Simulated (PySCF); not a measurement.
Al(F)2(OH)(NH3) (AlF2H4NO), SMILES N.[OH][Al]([F])[F] (of its parts, which are bonded in the computed structure), neutral, multiplicity 1.

Coordinates come from a PBE-D3(BJ)/def2-SVP optimisation. One conformer was computed; it need not be the lowest.

All values below come from PBE-D3(BJ)/def2-SVP run with PySCF.

Frequencies are harmonic and unscaled.

Problem. Give all harmonic wavenumbers and intensities. (Estimate from the structure and the level; the computed values follow.)

Solution. 
```tsv
mode	ν (cm⁻¹)	IR (km/mol)	moving atoms (share of kinetic energy)
1	117	0.0	F 47 %, H 25 %, N 23 %
2	131	12.2	H 27 %, O 26 %, N 24 %, F 18 %
3	153	0.0	H 97 %
4	194	72.8	H 80 %, F 12 %
5	240	14.8	F 72 %, Al 15 %, O 10 %
6	253	80.8	O 49 %, F 27 %, H 15 %, Al 9 %
7	274	83.5	F 28 %, N 23 %, Al 21 %, H 14 %, O 13 %
8	482	33.7	N 42 %, Al 37 %, H 17 %
9	603	119.4	H 56 %, O 26 %, F 16 %
10	613	13.8	H 73 %, N 18 %, F 9 %
11	619	13.5	H 71 %, N 18 %
12	680	91.1	F 43 %, H 23 %, O 19 %, Al 14 %
13	881	143.7	Al 53 %, F 44 %
14	890	156.3	Al 52 %, O 27 %, F 15 %
15	1150	213.8	H 81 %, N 19 %
16	1565	23.7	H 95 %
17	1569	23.9	H 95 %
18	3383	16.3	H 98 %
19	3507	65.8	H 92 %, N 8 %
20	3517	60.1	H 92 %, N 8 %
21	3834	51.3	H 94 %
```
